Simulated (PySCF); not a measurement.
Spinor energies of Rn⁵⁶⁺ (radon, charge +56)

Start: [Ar] 3d10 4s2. Calculated with PySCF 2.14 in an even-tempered Gaussian basis (18 s from 4 bohr⁻², ratio 2.6; 15 p from 5.2 bohr⁻², ratio 2.6; 10 d from 5.2 bohr⁻², ratio 2.6; 6 f from 5.3 bohr⁻², ratio 2.8): generalised Hartree-Fock with the X2C-1e Hamiltonian and a Gaussian nucleus; spin-orbit coupling (SO) screened by Boettger's factors.

```
spinor shell  electrons  ε, screened SO (eV)  weight of nominal j (screened SO)  rms radius, screened SO (bohr)
       1s1/2          2            -102224.6                              1.000                          0.0169
       2s1/2          2             -21400.5                              1.000                          0.0681
       2p1/2          2             -20699.2                              1.000                          0.0574
       2p3/2          4             -17931.6                              1.000                          0.0661
       3s1/2          2              -7580.7                              1.000                           0.171
       3p1/2          2              -7270.4                              1.000                           0.163
       3p3/2          4              -6607.6                              1.000                           0.178
       3d3/2          4              -6132.6                              1.000                           0.155
       3d5/2          6              -5992.7                              1.000                           0.159
       4s1/2          2              -3696.8                              1.000                           0.340
```

| quantity | screened SO |
| --- | --- |
| E (hartree) | -21072.17167 |
| M_J | 0 |
| ⟨J²⟩ | 0.000 |
| ⟨L²⟩ | 0.123 |
| ⟨S²⟩ | 0.123 |

Breit and QED terms are absent; they matter most for the inner s and p1/2 levels.

Densities and radii are taken from the X2C orbitals without a picture-change correction, which distorts them close to the nucleus.

Timing: the PySCF run behind this needed 21 s of wall time on one thread of Arm Neoverse N1. The host was shared with other jobs. Work shared with other runs, such as the integrals, isn't counted.
